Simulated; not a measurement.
Family: Si29H36 with surface Si-H replaced by Si-Br. Gas-phase values, no solvent. Each species was relaxed from one start; no search for lower structures was made at this level. All members: neutral, multiplicity 1. Level: PBE-D3(BJ)/def2-SVP.  Orbital energies are measured against the vacuum level.

```json
[
 {"species": "Si29H36 nanodot", "k (number of Br groups)": "0", "LUMO (eV)": "-2.43"},
 {"species": "Si29H35(Br)1 nanodot, groups spread as far apart as possible", "k (number of Br groups)": "1", "LUMO (eV)": "-2.58"},
 {"species": "Si29H34(Br)2 nanodot, groups spread as far apart as possible", "k (number of Br groups)": "2", "LUMO (eV)": "-2.70"},
 {"species": "Si29H32(Br)4 nanodot, groups spread as far apart as possible", "k (number of Br groups)": "4", "LUMO (eV)": "-2.81"},
 {"species": "Si29H30(Br)6 nanodot, groups spread as far apart as possible", "k (number of Br groups)": "6", "LUMO (eV)": "-3.08"},
 {"species": "Si29H27(Br)9 nanodot, groups spread as far apart as possible", "k (number of Br groups)": "9", "LUMO (eV)": "-3.34"},
 {"species": "Si29H24(Br)12 nanodot, groups spread as far apart as possible", "k (number of Br groups)": "12", "LUMO (eV)": "withheld"}
]
```

### Question
Fit LUMO = a + b·x to the 6 complete rows by least squares, with x = k, the number of Br groups. Give a, b and the rms residual, and predict the withheld value.

### Answer
Means of the 6 rows: x̄ = 3.6667, ȳ = -2.8233 eV. Σ(x − x̄)² = 57.333 and Σ(x − x̄)(y − ȳ) = -5.6467, so b = -0.098 and a = ȳ − b·x̄ = -2.464 eV. The rms residual is 0.032 eV. At x = 12 the line gives -3.64 eV, outside the range of the fitted rows. The run for Si29H24(Br)12 nanodot, groups spread as far apart as possible gave -3.54 eV, so the line is off by 0.10 eV, more than twice the rms residual.

Codes: unnamed code.
